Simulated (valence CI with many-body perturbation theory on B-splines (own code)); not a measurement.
# Run record, Og XV

Method: valence CI with perturbative core correlation (CI+MBPT): four valence electrons over a frozen Dirac-Fock core [Rn] 5f14, radial functions for each j: 7 s, 7 p, 8 d, 6 f, 4 g, 1 h, with the one-electron correlation potential Σ1 (screened to all orders), the two-electron term Σ2, the three-electron term Σ3, Breit, model QED; selected single and double excitations, second order for the rest, scaled by the run's own slope (own B-spline code, finite nucleus).

Command, and the settings that its task file holds:

```sh
python run_cv.py task.json out
```

```
atom Og  Z=118  mass_number=295  rms_radius_fm=6.1352
core [Rn] 5f14
valence 6d4
avg = 1
basis = M
beyond = 1
breit = 1
cap = 32000
capref = 2200
cscale = 1
de = 0.0
dress = 0
eps = 2e-08
extrap = 1
h = 0.27
hh = 1
l2 = 3
lcore = 6
maxit = 60
n2 = 5
natural = 1
nlev = 190
nno = [4, 4, 5, 4, 3, 1]
nroot = 40
nsp = [3, 3, 3, 2, 1, 0]
pt2 = 1
qed = 1
rpa = 1
s1 = 1
s2 = 1
s3 = 1
screen = 1
tol = 2e-05
whole = 1
```

It took 6.5 min on 1 thread of Intel(R) Xeon(R) Processor @ 2.30GHz, on a shared host.

Log. The first blocks belong to the next ion, which gives the ionisation energy. Fields: 2J, parity (1 odd), roots, reference size, generating configurations, candidates as configurations/state functions, variational space P, stored matrix elements, Davidson steps; e2 is the range of second-order energies in hartree. The first line gives the box (bohr), its intervals, the orbitals and the steps of their self-consistent field. Window is the range of levels sought, series limit the energy at which the first omitted orbital would enter, core excitation an estimate of the first excitation out of the core, left out the lowest levels not solved, and shifts from estimates the range by which levels moved from their first estimate, all in cm⁻¹.

```
rmax 12.0 intervals 61 orbitals 59 references ['6d4', '6d3 7s', '6d2 7s2', '6d3 7p', '6d3 6f'] scf 5 t 2.0
2J=3 par=0 roots 2 ref 41 generators 5 cand 3092/6938 P 852/2072 nnz 0 it 4
2J=3 par=0 roots 2 ref 41 generators 15 cand 5063/12296 P 1344/3321 nnz 2.5e+06 it 5
   second order: generators 27 cand 7801/18522 e2 -0.00002 -0.00001
reference levels 1492, estimated 939, window 740315 1/cm; series limit 1169692, core excitation 513220
2J=0 par=0 roots 10 ref 43 generators 23 cand 15053/33358 P 3361/6398 nnz 3.9e+06 it 5
2J=0 par=0 roots 10 ref 43 generators 68 cand 31677/75401 P 7114/14810 nnz 1.3e+07 it 6
   second order: generators 142 cand 51237/124637 e2 -0.00009 -0.00001
2J=2 par=0 roots 13 ref 94 generators 19 cand 13768/82763 P 1409/6398 nnz 5.5e+06 it 5
2J=2 par=0 roots 13 ref 94 generators 62 cand 33103/199277 P 5396/26293 nnz 5.8e+07 it 7
   second order: generators 129 cand 50679/331967 e2 -0.00016 -0.00003
2J=8 par=0 roots 19 ref 139 generators 25 cand 16502/173141 P 1146/8027 nnz 9.4e+06 it 7
2J=8 par=0 roots 19 ref 139 generators 82 cand 36689/401445 P 4515/31971 nnz 1e+08 it 8
   second order: generators 166 cand 62198/731130 e2 -0.00054 -0.00008
2J=4 par=0 roots 24 ref 144 generators 30 cand 17240/138164 P 1330/8025 nnz 8.7e+06 it 7
2J=4 par=0 roots 24 ref 144 generators 104 cand 35825/302689 P 5113/31989 nnz 9.5e+07 it 8
   second order: generators 197 cand 61434/577329 e2 -0.00047 -0.00006
2J=6 par=0 roots 20 ref 145 generators 20 cand 15271/151680 P 1059/8025 nnz 9.5e+06 it 7
2J=6 par=0 roots 20 ref 145 generators 70 cand 37734/390674 P 4083/31992 nnz 1e+08 it 8
   second order: generators 153 cand 59948/669672 e2 -0.00055 -0.00010
2J=10 par=0 roots 11 ref 102 generators 14 cand 9507/92914 P 962/6977 nnz 7.4e+06 it 6
2J=10 par=0 roots 11 ref 102 generators 53 cand 28665/314709 P 4112/31980 nnz 1e+08 it 10
   second order: generators 115 cand 52572/616290 e2 -0.00039 -0.00008
2J=12 par=0 roots 6 ref 70 generators 9 cand 6080/56236 P 1030/6396 nnz 6.3e+06 it 5
2J=12 par=0 roots 6 ref 70 generators 30 cand 21430/203148 P 4213/30546 nnz 9.5e+07 it 8
   second order: generators 72 cand 41539/429878 e2 -0.00017 -0.00005
2J=4 par=1 roots 31 ref 140 generators 33 cand 18140/153222 P 1175/8034 nnz 8.4e+06 it 10
2J=4 par=1 roots 31 ref 140 generators 94 cand 44214/408871 P 4439/31995 nnz 8.7e+07 it 11
   second order: generators 184 cand 65909/634504 e2 -0.00091 -0.00013
2J=2 par=1 roots 22 ref 103 generators 30 cand 17395/99267 P 1465/7097 nnz 5.9e+06 it 9
...
2J=16 par=0 roots 1 ref 19 generators 10 cand 7589/55068 P 2499/15268 nnz 3.2e+07 it 5
   second order: generators 25 cand 16169/118727 e2 -0.00012 -0.00012
2J=18 par=0 roots 1 ref 7 generators 3 cand 1841/10959 P 1163/5933 nnz 7e+06 it 4
2J=18 par=0 roots 1 ref 7 generators 10 cand 8890/55606 P 1710/8933 nnz 1.5e+07 it 5
   second order: generators 21 cand 17850/118016 e2 -0.00008 -0.00008
2J=18 par=1 roots 1 ref 1 generators 2 cand 3528/26064 P 1156/5273 nnz 6.2e+06 it 4
2J=18 par=1 roots 1 ref 1 generators 9 cand 10402/66340 P 1627/7730 nnz 1.1e+07 it 5
   second order: generators 25 cand 20110/120101 e2 -0.00007 -0.00007
left out: unestimated 1002415, estimated 782330, shifts from estimates -59 to 65
operators 14.5
```

The Davidson iterations converged.

No measured spectrum was set against this ion. As an estimate, terms of the open shell hold to 2 to 4 % of their energy, and close levels can change places. Excitations out of the core, of the other parity, are not computed and may begin above about 50.9 eV (a cautious bound); beyond it only levels of the ground parity were kept, without lifetimes. The start configuration was taken from a lighter ion of the sequence.

```
Valence energy                            : -41.89191 hartree
Ionisation energy                         : 254.21 eV
Reference configurations for the orbitals : 6d4, 6d3 7s, 6d2 7s2, 6d3 7p, 6d3 6f
Radial orbitals                           : 59
Box radius                                : 12.02 bohr
Largest variational space                 : 32000
Lowest levels                             : (6d3/2^4) J=0 0.0, (6d3/2^3 6d5/2) J=1 61891, (6d3/2^3 6d5/2) J=4 78200, (6d3/2^3 6d5/2) J=2 79165, (6d3/2^3 6d5/2) J=3 83667, (6d3/2^2 6d5/2^2) J=0 [a] 135560, (6d3/2^2 6d5/2^2) J=2 [a] 135770, (6d3/2^2 6d5/2^2) J=4 [a] 139810, (6d3/2^2 6d5/2^2) J=3 [a] 140880, (6d3/2^2 6d5/2^2) J=5 147230, (6d3/2^2 6d5/2^2) J=1 150170, (6d3/2^2 6d5/2^2) J=6 152080, (6d3/2^2 6d5/2^2) J=3 [b] 155460, (6d3/2^2 6d5/2^2) J=2 [b] 157010 cm⁻¹
```

Levels are named by their leading jj configuration (3d3/2^4 stands for four electrons in 3d with j = 3/2), which in mixed levels can hold well under half, so a name can repeat and another be missing. Letters in brackets count levels of one name in rising energy.
